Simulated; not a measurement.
Born–Oppenheimer molecular dynamics of AlCl₃H₃N (8 atoms, charge 0, multiplicity 1). It starts from a rough guess of a transition structure, not a stationary point.

Computed with UKS PBE/6-31G.

- ensemble: NVE (velocity Verlet)
- time step: 0.5 fs
- steps asked: 150
- starting velocities drawn for: 600 K
- seed: 288852

Frames 0.5 fs apart, positions in Å.

Velocities at 45 fs (Å/ps):

```
Al 0.56 11.57 -4.69
N -3.23 -15.15 3.82
Cl 1.12 -0.65 3.46
Cl 1.62 -2.73 0.18
H -23.91 -37.64 25.31
Cl -0.90 0.94 -2.24
H -6.79 17.43 1.58
H -3.91 6.55 -3.61
```

```xyz
8
Properties=species:S:1:pos:R:3 time_fs=45 energy_less_start_eV=-0.150 T=797
Al -0.373 0.661 -0.395
N 0.223 -1.198 0.536
Cl -0.831 0.111 -2.784
Cl -2.574 1.030 0.870
H 0.883 -0.761 1.494
Cl 1.142 1.963 -0.067
H -0.743 -1.498 1.024
H 0.773 -1.875 -0.100
8
Properties=species:S:1:pos:R:3 time_fs=45.5 energy_less_start_eV=-0.177 T=831
Al -0.373 0.667 -0.397
N 0.221 -1.205 0.538
Cl -0.831 0.111 -2.782
Cl -2.573 1.028 0.870
H 0.869 -0.783 1.502
Cl 1.142 1.964 -0.068
H -0.743 -1.489 1.023
H 0.769 -1.871 -0.100
8
Properties=species:S:1:pos:R:3 time_fs=46 energy_less_start_eV=-0.274 T=956
Al -0.373 0.672 -0.400
N 0.220 -1.212 0.541
Cl -0.830 0.111 -2.780
Cl -2.572 1.027 0.870
H 0.850 -0.808 1.502
Cl 1.142 1.965 -0.069
H -0.738 -1.481 1.018
H 0.763 -1.865 -0.097
8
Properties=species:S:1:pos:R:3 time_fs=46.5 energy_less_start_eV=-0.425 T=1147
Al -0.374 0.677 -0.403
N 0.218 -1.219 0.545
Cl -0.830 0.110 -2.778
Cl -2.571 1.025 0.870
H 0.827 -0.838 1.493
Cl 1.142 1.965 -0.070
H -0.728 -1.473 1.010
H 0.755 -1.858 -0.091
8
Properties=species:S:1:pos:R:3 time_fs=47 energy_less_start_eV=-0.597 T=1366
Al -0.375 0.682 -0.405
N 0.217 -1.225 0.549
Cl -0.829 0.110 -2.776
Cl -2.569 1.024 0.870
H 0.801 -0.871 1.476
Cl 1.142 1.966 -0.071
H -0.714 -1.467 0.998
H 0.744 -1.850 -0.082
8
Properties=species:S:1:pos:R:3 time_fs=47.5 energy_less_start_eV=-0.750 T=1558
Al -0.377 0.686 -0.408
N 0.215 -1.230 0.553
Cl -0.828 0.110 -2.774
Cl -2.568 1.022 0.870
H 0.772 -0.907 1.452
Cl 1.142 1.968 -0.072
H -0.699 -1.463 0.983
H 0.732 -1.843 -0.073
8
Properties=species:S:1:pos:R:3 time_fs=48 energy_less_start_eV=-0.831 T=1657
Al -0.378 0.691 -0.411
N 0.214 -1.235 0.558
Cl -0.827 0.110 -2.772
Cl -2.566 1.021 0.869
H 0.742 -0.945 1.422
Cl 1.143 1.969 -0.073
H -0.682 -1.460 0.967
H 0.720 -1.838 -0.063
8
Properties=species:S:1:pos:R:3 time_fs=48.5 energy_less_start_eV=-0.792 T=1606
Al -0.381 0.695 -0.414
N 0.212 -1.240 0.564
Cl -0.827 0.109 -2.769
Cl -2.565 1.019 0.869
H 0.713 -0.984 1.390
Cl 1.143 1.970 -0.074
H -0.669 -1.461 0.948
H 0.707 -1.834 -0.054
8
Properties=species:S:1:pos:R:3 time_fs=49 energy_less_start_eV=-0.624 T=1394
Al -0.383 0.699 -0.417
N 0.211 -1.243 0.569
Cl -0.826 0.109 -2.766
Cl -2.563 1.018 0.869
H 0.688 -1.022 1.359
Cl 1.144 1.972 -0.075
H -0.660 -1.466 0.930
H 0.695 -1.834 -0.047
8
Properties=species:S:1:pos:R:3 time_fs=49.5 energy_less_start_eV=-0.401 T=1120
Al -0.386 0.702 -0.421
N 0.209 -1.246 0.574
Cl -0.825 0.109 -2.763
Cl -2.561 1.016 0.868
H 0.669 -1.057 1.336
Cl 1.145 1.974 -0.075
H -0.658 -1.474 0.911
H 0.685 -1.837 -0.043
8
Properties=species:S:1:pos:R:3 time_fs=50 energy_less_start_eV=-0.289 T=987
Al -0.390 0.705 -0.424
N 0.207 -1.249 0.578
Cl -0.824 0.109 -2.760
Cl -2.559 1.014 0.868
H 0.662 -1.088 1.326
Cl 1.146 1.975 -0.076
H -0.665 -1.487 0.893
H 0.676 -1.843 -0.042
8
Properties=species:S:1:pos:R:3 time_fs=50.5 energy_less_start_eV=-0.419 T=1149
Al -0.393 0.708 -0.427
N 0.204 -1.252 0.581
Cl -0.823 0.109 -2.757
Cl -2.557 1.013 0.867
H 0.668 -1.115 1.333
Cl 1.148 1.977 -0.077
H -0.681 -1.503 0.876
H 0.668 -1.854 -0.045
```

Of the whole run (75 fs, mean temperature of the second half 1756 K): The conserved energy stayed within 2 meV per atom of its start (net change 0.33 meV per atom), so the integration is sound. The kinetic energy rose, since the run started high on the potential surface and went downhill. A run of 0.075 ps of so small a system gives no equilibrium averages. The orbitals were unrestricted but ended closed-shell. Limits of this set-up: no polarisation functions.

Run time: 14 min on 1 thread of Arm Neoverse V1 (shared host), peak memory 0.14 GiB.
